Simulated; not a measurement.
Reactions of `BCOC(F)F`.

Program: an electronic-structure code. Geometries: PBE0-D4/def2-TZVP. ΔE: electronic, gas phase. CCSD(T)/CBS adds triple-zeta CCSD(T) − MP2 to the extrapolated MP2 energy (def2 sets, frozen cores). This one scheme is used for every species. Functionals use def2-TZVPP. B3LYP here is the variant with VWN-RPA as its local correlation; programs differ in this. One conformer a species, not always the lowest. Close contacts that the SMILES don't draw, and that count in the energies: O···B 1.68 Å in `BCO`.

```tsv
reaction	B3LYP-D4 (kJ/mol)	B2PLYP (kJ/mol)
`BCOC(F)F` + `OC(F)F` → `FC(F)OC(F)F` + `BCO`	42	38
`BCOC(F)F` → `CCOB(F)F`	-558	-566
`BCOC(F)F` + `C=C=N` → `BCN=C=C` + `OC(F)F`	-33	-36
`BCOC(F)F` + `[OH][Al]([F])[SH]` → `BC[O][Al]([F])[SH]` + `OC(F)F`	-1	1
`BCOC(F)F` → `F[C]F` + `BCO`	262	256
`BCOC(F)F` + `OC(F)Cl` → `BOC(F)Cl` + `COC(F)F`	-128	-131
```

(1) Give the CCSD(T)/CBS values in the same order. (Estimate.)

Largest T1 diagnostic: 0.017, for `F[C]F`.

Results:

(1) The calculation gave: 36, -569, -35, 4, 256, -128 kJ/mol.

Wall times of runs on species here: PBE0-D4/def2-TZVP vibrational analysis (12 runs), 4.8 s to 4.2 min each. They ran on 2 to 4 threads of various AMD EPYC and Arm Neoverse processors (where recorded), plus one NVIDIA H100 GPU for one of the runs. Some shared hosts and GPUs; development build.
